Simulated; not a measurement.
Values are calculated unless marked as measured or tabulated.
Isoelectronic series with 17 electrons, each ion in its NIST ground configuration. Code: a radial shooting solver on a logarithmic mesh with Libxc functionals. Model: Dirac Kohn-Sham, PBEsol, spin-unpolarised, spherical densities, finite nucleus; open shells fill j = l - 1/2 first; Fermi nuclear charge, rms radius of each element as measured or else 0.836 A^(1/3) + 0.57 fm. Total energies (hartree) and orbital eigenvalues (eV) (* marks an orbital that is empty in some or all of the ions):

ion	configuration	E (hartree)	3d5/2*	3d3/2*	3p3/2	3p1/2
U75+	[Ne] 3s2 3p5	-21013.2111	-9257.131	-9483.844	-9812.782	-10853.39
Np76+	[Ne] 3s2 3p5	-21558.3382	-9497.153	-9735.265	-10068.91	-11168.53
Pu77+	[Ne] 3s2 3p5	-22112.3434	-9740.299	-9990.250	-10328.63	-11490.14
Am78+	[Ne] 3s2 3p5	-22677.4517	-9986.547	-10248.78	-10591.92	-11818.46
Cm79+	[Ne] 3s2 3p5	-23253.8640	-10235.90	-10510.88	-10858.80	-12153.66
Bk80+	[Ne] 3s2 3p5	-23840.6784	-10488.37	-10776.56	-11129.29	-12495.87
Cf81+	[Ne] 3s2 3p5	-24438.4757	-10743.96	-11045.85	-11403.41	-12845.28
Es82+	[Ne] 3s2 3p5	-25047.9017	-11002.67	-11318.76	-11681.17	-13202.11
Fm83+	[Ne] 3s2 3p5	-25668.8421	-11264.50	-11595.30	-11962.58	-13566.55
Md84+	[Ne] 3s2 3p5	-26302.1133	-11529.45	-11875.48	-12247.66	-13938.84
No85+	[Ne] 3s2 3p5	-26947.8089	-11797.53	-12159.32	-12536.42	-14319.22
Lr86+	[Ne] 3s2 3p5	-27605.7614	-12068.74	-12446.84	-12828.89	-14707.88
Rf87+	[Ne] 3s2 3p5	-28277.3247	-12343.08	-12738.05	-13125.07	-15105.16
Db88+	[Ne] 3s2 3p5	-28962.4184	-12620.54	-13032.96	-13424.98	-15511.32
Sg89+	[Ne] 3s2 3p5	-29661.4554	-12901.14	-13331.60	-13728.64	-15926.64
Bh90+	[Ne] 3s2 3p5	-30374.8724	-13184.87	-13633.98	-14036.06	-16351.46
Hs91+	[Ne] 3s2 3p5	-31103.4079	-13471.74	-13940.11	-14347.25	-16786.13
Mt92+	[Ne] 3s2 3p5	-31845.9758	-13761.76	-14250.03	-14662.26	-17230.86
Ds93+	[Ne] 3s2 3p5	-32604.6926	-14054.91	-14563.73	-14981.08	-17686.19

Cost: 19 timed runs behind this took 0.07 s of wall time each, on one thread (processor not recorded).
